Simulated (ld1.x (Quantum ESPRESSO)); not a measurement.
Values are calculated unless marked as measured or tabulated.
## Pseudopotentials across the periodic table

Generated with ld1.x 7.5 (TM, RRKJ, ultrasoft, PAW), atompaw 4.2 or ONCVPSP 4.0.1. The cutoff is in Ry: for ld1.x and atompaw files where the sum of valence levels is converged to 10 mRy in a Bessel basis, for ONCV files where the hardest occupied wave has 1 mHa per electron of residual kinetic energy. The error is the largest all-electron minus pseudo excitation energy over each file’s own four to seven test configurations (ionisations up to +4, promotions, holes and added fractions of an electron), all of which were solved. The labels leave out finer settings (local radius, basis sizes, second energies), which also bear on the numbers. Spin-polarised tests are not counted. The rows are a selection from randomly drawn settings: files with unsolved tests, undetermined cutoffs or missed reference levels are left out.

| element | potential | cutoff (Ry) | largest error (meV) | bound ghosts |
| --- | --- | --- | --- | --- |
| P | TM, PBE, scalar-relativistic, rc 1.45/1.95/1.80 (spd), local d, core correction no, reference 3s1.5 3p3.5 | 18 | +258 | none |
| P | ultrasoft, LDA (PZ), scalar-relativistic, rc 1.55/1.80/1.60 (spd), local d, core correction no, reference 3s2 3p3 | 15 | +99 | none |
| Cl | ultrasoft, PBE, non-relativistic, rc 1.40/1.35/1.05 (spd), local smoothed, core correction yes, reference 3s2 3p5 | 21 | +21 | none |
| Cr | PAW, PBE, scalar-relativistic, rc 2.75/4.35/1.40 (spd), local smoothed, core correction yes, reference 3d5 4s0 4p1 | 50 | -107 | none |
| Br | TM, LDA (PZ), scalar-relativistic, rc 1.10/1.80 (sp), local smoothed, core correction yes, reference 4s1.75 4p5.25 | 100 | -11 | none |
| Pa | TM semilocal, PBE, non-relativistic, rc 3.65/4.05/3.35/1.15 (spdf), local f, core correction no, reference 5f1 6d2 7s2 7p0 | 120 | -1238 | none |

Problem. Fill in the row for Pd: TM, LDA (PZ), scalar-relativistic, rc 2.15/3.35/1.50 (spd), local s, core correction no, reference 4d10 5s0 5p0.

Solution. cutoff 70 Ry, largest error -2090 meV, bound ghosts: none.

Problem. Fill in the row for C: TM, PBEsol, non-relativistic, rc 0.75/1.70/1.85 (spd), local smoothed, core correction no, reference 2s2 2p1.

Solution. cutoff 140 Ry, largest error +270 meV, bound ghosts: none.

Cost: 8 timed runs behind this needed 0.57 to 1.7 s of wall time each (median 1.4 s), on one thread (processor not recorded).
